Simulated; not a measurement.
Basis-set extrapolation for `CO[SiH](F)SC` (PBE0-D4/def2-TZVP geometry, frozen core, the Gaussian-basis code of the program). Multiplicity 1, RHF reference.

```csv
,def2-TZVPP,def2-QZVPP
HF,-940.852911,-940.886106
MP2 correlation,-1.128455,-1.220500
CCSD(T) correlation,-1.222543,not run
```

Energies in hartree. Use E(X) = E(∞) + A·exp(−7.88·√X) for Hartree–Fock and E(X) = E(∞) + B·X^(−2.97) for correlation, with X = 3 and 4, and add CCSD(T) minus MP2 of the smaller set to the MP2 limit.

What is the CCSD(T) energy at the basis-set limit?

HF limit: -940.886106 + (-0.033195) × 0.13774 = -940.89068. MP2 limit: -1.220500 + (-0.092045) × 0.74074 = -1.28868. Higher-order term: -1.222543 − (-1.128455) = -0.09409. Total: -942.27345 hartree, 5.39 eV below CCSD(T)/def2-TZVPP.

Wall-clock time of a run on this molecule: PBE0-D4/def2-TZVP relaxation, 32 s. It ran on one NVIDIA H100 GPU, with 2 threads of AMD EPYC 7R13. Shared host and GPU; development build.
